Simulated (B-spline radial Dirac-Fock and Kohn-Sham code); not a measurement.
## Pu⁴⁺: photoemission with 1980 eV photons

System: the Pu⁴⁺ ion, configuration [Rn] 5f4.

The computed values come from a B-spline atomic structure program: Dirac-Hartree-Slater photoionisation with all multipoles and Dirac-Fock thresholds. The asymmetry parameter β is from the dipole term alone. Kinetic energies are from the vacuum level. Open shells are spread statistically over j, without multiplet splitting.

The last column is dσ/dΩ = σ/(4π) · [1 − (β/2) P₂(cos θ)] at θ = 90° from the beam of unpolarised light.

```tsv
subshell	electrons	binding (eV)	kinetic (eV)	σ (kb)	β	dσ/dΩ (kb/sr)
4s	2	1617.9	362.1	19.9	1.49	2.17
4p1/2	2	1443.5	536.5	19.2	0.92	1.88
4p3/2	4	1181.9	798.1	77.9	1.06	7.85
4d3/2	4	904.3	1075.7	110	0.88	10.6
4d5/2	6	856.5	1123.5	162	1.12	16.5
4f5/2	6	489.4	1490.6	147	1.01	14.7
4f7/2	8	477.2	1502.8	186	1.02	18.6
5s	2	408.0	1572.0	6.89	1.63	0.773
5p1/2	2	337.0	1643.0	6.72	1.49	0.735
5p3/2	4	274.1	1705.9	21.0	1.41	2.26
5d3/2	4	166.8	1813.2	22.3	1.19	2.30
5d5/2	6	157.2	1822.8	32.0	1.36	3.41
5f5/2	1.71	48.75	1931.2	4.10	1.11	0.417
5f7/2	2.29	47.62	1932.4	5.12	1.11	0.520
6s	2	98.80	1881.2	1.61	1.66	0.182
6p1/2	2	74.96	1905.0	1.40	1.56	0.155
6p3/2	4	63.01	1917.0	3.94	1.46	0.427
```

Branching ratios of the spin-orbit partners (statistical value in brackets): 4p 4.05 (2.00), 4d 1.47 (1.50), 4f 1.26 (1.33), 5p 3.12 (2.00), 5d 1.44 (1.50), 5f 1.25 (1.33), 6p 2.82 (2.00).

Run: 8.6 s of CPU time on 1 thread of Neoverse-V2 (shared host), peak memory 0.48 GiB.
